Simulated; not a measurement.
Results of a calculation; reference values are marked as such.
Mt II, configuration [Rn] 5f14 6d(3/2: 3, 5/2: 3) 7s2 (not the ground configuration). Code: a radial shooting solver on a logarithmic mesh with Libxc functionals. Model: Dirac Kohn-Sham, BLYP, spin-unpolarised, spherical densities, finite nucleus; Fermi nuclear charge, rms radius 6.02 fm (estimated from 0.836 A^(1/3) + 0.57 fm).

Normalised radial functions P(r) = r R(r) (large component), r in bohr:

r	6p3/2	6d3/2
0.000862	0.0020	0.0001
0.001168	0.0035	0.0001
0.001596	0.0061	0.0002
0.00218	0.0104	0.0004
0.002979	0.0176	0.0007
0.004069	0.0293	0.0014
0.005515	0.0471	0.0028
0.007534	0.0742	0.0056
0.01029	0.1114	0.0113
0.01406	0.1564	0.0221
0.01921	0.1979	0.0420
0.02604	0.2115	0.0743
0.03557	0.1617	0.1223
0.04859	0.0207	0.1757
0.06639	-0.1764	0.2018
0.08997	-0.2863	0.1487
0.1229	-0.1405	-0.0183
0.1679	0.2239	-0.2209
0.2294	0.3842	-0.2506
0.3134	-0.0090	0.0205
0.4247	-0.5175	0.3520
0.5803	-0.3575	0.3299
0.7927	0.4476	-0.1384
1.083	1.0131	-0.6520
1.48	0.8999	-0.8405
2.005	0.4737	-0.6965
2.739	0.1475	-0.4131
3.742	0.0254	-0.1750
5.113	0.0020	-0.0491
6.985	0.0001	-0.0078

6p3/2: eigenvalue -53.441 eV, 4 radial nodes at r = 0.0503, 0.140, 0.312, 0.674 bohr, <r> = 1.32 bohr, 90 % of the charge inside 1.90 bohr. 6d3/2: eigenvalue -16.450 eV, 3 radial nodes at r = 0.120, 0.308, 0.734 bohr, <r> = 1.81 bohr, 90 % of the charge inside 2.74 bohr.

Time and hardware: the calculation behind this needed 0.2 s of wall time on one thread (processor not recorded).
